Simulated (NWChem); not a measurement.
Molecule: AlH2OF3; SMILES of its parts O.[Al]([F])([F])[F]

```xyz
7

Al     0.1750    -0.0559    -0.1837
F      1.7906    -0.4233    -0.1562
F     -0.8991    -1.3062    -0.4367
F     -0.2661     1.4628    -0.7124
O     -0.3672     0.2512     1.6627
H     -0.7216     1.1480     1.7595
H     -1.0681    -0.3706     1.9101
```
Atoms are numbered in this order, from 1.

All runs: NWChem. Pople sets run with spherical d functions. Geometry: optimised at PBE0/def2-SVP. Core excitations by TDA in a window of 1s orbitals, non-relativistic and unshifted: absolute energies depend strongly on the exact-exchange share.

Problem. What does the run give for Al K edge, PBE/6-311G**? Quantities: first 1s excitation (eV); dipole oscillator strength of the first.

Solution. 
* **first 1s excitation (eV)**: 1505.4
* **dipole oscillator strength of the first**: 0.0000
